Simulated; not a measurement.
Fr II, 86 electrons, occupied as [Xe] 4f14 5d10 6s1.5 6p6 5f0.5 (fractional occupations, a model configuration). Calculated with a radial shooting solver on a logarithmic mesh with Libxc functionals: Dirac Kohn-Sham, PBE, spin-unpolarised, spherical densities, point nucleus; open shells are shared between the two j in proportion to 2j + 1.

Normalised radial functions P(r) = r R(r) (large component), r in bohr:

r	5d5/2
0.002694	0.0002
0.003801	0.0005
0.005361	0.0012
0.007562	0.0031
0.01067	0.0078
0.01505	0.0190
0.02123	0.0437
0.02994	0.0939
0.04223	0.1824
0.05957	0.3059
0.08403	0.4085
0.1185	0.3576
0.1672	0.0296
0.2358	-0.4426
0.3327	-0.5758
0.4693	-0.0335
0.6619	0.7865
0.9263	1.1275
1.307	0.8275
1.843	0.3544
2.6	0.0853
3.667	0.0099
5.173	0.0004
7.297	0.0000
10.29	0.0000
14.52	0.0000
20.48	0.0000
28.89	0.0000

5d5/2: eigenvalue -64.439 eV, 2 radial nodes at r = 0.171, 0.476 bohr, <r> = 1.05 bohr, 90 % of the charge inside 1.54 bohr.

Time and hardware: the run behind this took 0.26 s of wall time on one thread (processor not recorded).
